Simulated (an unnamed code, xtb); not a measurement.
**Two structures of CH2AuFO**

Structure X: a singlet given by its coordinates. Structure Y: `O[C@H](F)[Au]`, a singlet. Both are isolated molecules in the gas phase, relaxed with PBE0-D3(BJ)/def2-SVP; the shapes shown needn't be the lowest conformers.

X (Å):

```yaml
atoms:
  - { symbol: C, position_ang: [1.2205, -0.0802, 0.8438] }
  - { symbol: Au, position_ang: [-1.2795, 0.0070, -1.0910] }
  - { symbol: F, position_ang: [0.6593, 0.8371, 1.5834] }
  - { symbol: O, position_ang: [0.7172, -0.5182, -0.1424] }
  - { symbol: H, position_ang: [2.2022, -0.3898, 1.2446] }
  - { symbol: H, position_ang: [-2.6388, 0.3558, -1.7471] }
```

Close contacts (Å): C1–F3 1.31, C1–O4 1.19, Au2–O4 2.27, C1–H5 1.10, Au2–H6 1.55.

Y (Å):

```yaml
atoms:
  - { symbol: C, position_ang: [-0.3225, -0.0216, 0.7858] }
  - { symbol: Au, position_ang: [0.6085, 1.6316, 1.4757] }
  - { symbol: F, position_ang: [-1.6738, 0.1233, 0.9094] }
  - { symbol: O, position_ang: [0.0258, -0.2076, -0.5139] }
  - { symbol: H, position_ang: [-0.3276, -1.0580, -0.8121] }
  - { symbol: H, position_ang: [-0.0288, -0.8569, 1.4491] }
```

Runs give these differences E(Y) − E(X): GFN2-xTB +15.5 kcal/mol; r2SCAN-D4/def2-SVP +9.1 kcal/mol (at GFN2-xTB geometries).

Task: Estimate E(Y) − E(X) at the level CCSD(T)/def2-TZVP.

Result: Calculated at CCSD(T)/def2-TZVP: E(Y) − E(X) = +10.6 kcal/mol, so structure X lies lower.

The same difference at several levels:

| level | geometry | E(Y) − E(X) (kcal/mol) | departure from the last row (kcal/mol) | job, with rough time for the two |
| --- | --- | --- | --- | --- |
| GFN2-xTB | GFN2-xTB | +15.5 | +5.0 | optimisation |
| r2SCAN-D4/def2-SVP | GFN2-xTB | +9.1 | −1.5 | single point, 12 s |
| PBE0-D3(BJ)/def2-SVP | PBE0-D3(BJ)/def2-SVP | +12.0 | +1.5 | optimisation, 2.9 min |
| HF/def2-TZVP | PBE0-D3(BJ)/def2-SVP | +20.1 | +9.5 | part of the CCSD(T) run |
| MP2/def2-TZVP | PBE0-D3(BJ)/def2-SVP | +9.7 | −0.8 | part of the CCSD(T) run |
| CCSD(T)/def2-TZVP | PBE0-D3(BJ)/def2-SVP | +10.6 |  | single point, 5.5 min |

None of the levels shown reverses the order. The largest departure from CCSD(T)/def2-TZVP is that of HF/def2-TZVP, 9.5 kcal/mol.

With harmonic frequencies from PBE0-D3(BJ)/def2-SVP (ideal gas, rigid rotor, one conformer each, 298.15 K, 1 atm): the zero-point term adds +2.4 kcal/mol; ΔH is +12.6 and ΔG +13.6 kcal/mol.

The T1 diagnostic of structure Y is large, so the coupled-cluster value is less sure. The correlated steps freeze 3 core orbitals; the last core shell of Au is correlated, in a basis made for valence electrons. Atoms past krypton carry core potentials in the def2 sets and no spin–orbit term is included. Mirror images aren't counted in ΔG. Run with the unnamed code, xtb 6.7.1; the last row on 1 thread of Intel(R) Xeon(R) Processor @ 2.50GHz (Skylake/Cascade Lake) on a shared host.
